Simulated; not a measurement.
Coupled-cluster diagnostics for Mn(NH2)2 (MnN₂H₄).

Geometry of the sextet (r2SCAN-D4/def2-TZVP):

```xyz
7

Mn    0.003    0.000    0.000
N    -0.131    1.141   -1.493
H     0.310    2.045   -1.593
H    -0.656    0.957   -2.337
N     0.132   -1.140    1.493
H     0.829   -1.858    1.638
H    -0.487   -1.145    2.293
```

Correlated methods freeze 7 core orbitals; core or outer-core shells of Mn are correlated, in sets that lack core-valence functions.

Question: Estimate the CCSD(T) correlation energy, the shares of MP2 and (T), T1 and the reference's ⟨S²⟩ for: charge 0, sextet, own geometry in def2-TZVP; and the rough time on 4 threads of AMD EPYC 7571 on a shared host.

Answer: 
```
                         state      basis  correlation (eV)  MP2 share (%)  (T) share (%)     T1  ⟨S²⟩ (pure)  wall time
charge 0, sextet, own geometry  def2-TZVP           -23.200           94.9            3.1  0.020  8.77 (8.75)       94 s
```
Customary marks for T1 are 0.02 (closed shells), 0.045 (open shells) and about 0.05 (3d metals). T1 exceeds 0.02 in 1 of 1 rows and 0.045 in 0; the higher it lies, the less the single-reference result can be trusted.
